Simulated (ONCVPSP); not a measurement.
## titanium: ONCV pseudisation with PBE, scalar-relativistic reference atom.

- Element: Ti (Z = 22)
- Generator: ONCVPSP 4.0.1
- Type: optimised norm-conserving Vanderbilt (ONCV)
- Functional: PBE
- Relativity: scalar-relativistic
- Frozen core: [Ne] 3s2
- Valence charge: 10
- Reference configuration: 3p6 3d2 4s1 (charge +1)
- Partial waves: 4s: rc 2.05 bohr, ncon 5, nbas 9, qcut 4 1/bohr, 2 projectors, debl 3.8 Ha; 3p: rc 1.60 bohr, ncon 4, nbas 7, qcut 8.1 1/bohr, 1 projector; 3d: rc 1.30 bohr, ncon 3, nbas 6, qcut 7.3 1/bohr, 2 projectors, debl 2.3 Ha
- Local potential: polynomial inside 1.30 bohr (lpopt 5, dvloc0 0 Ha)
- Core correction: Teter function, fcfact 3.5, rcfact 1.55

All-electron outer shells of the reference configuration (PBE, scalar-relativistic, ld1.x):

```
shell  level (eV)  outermost node (bohr)  outermost maximum (bohr)
   3s      -69.92                   0.40                      0.87
   3p      -46.15                   0.37                      0.90
   3d      -11.37                      –                      0.98
   4s      -10.35                   1.24                      2.74
```

Does this generation succeed?

No. ONCVPSP 4.0.1 stopped with "optimize: ERROR ps0norm > uunorm, code will stop": the continuity conditions at rc already need more norm inside rc than the all-electron wave has, so norm conservation cannot be met. It happened in the s channel.

Time and hardware: the ONCVPSP run behind this lasted 0.31 s of wall time on one thread (processor not recorded).
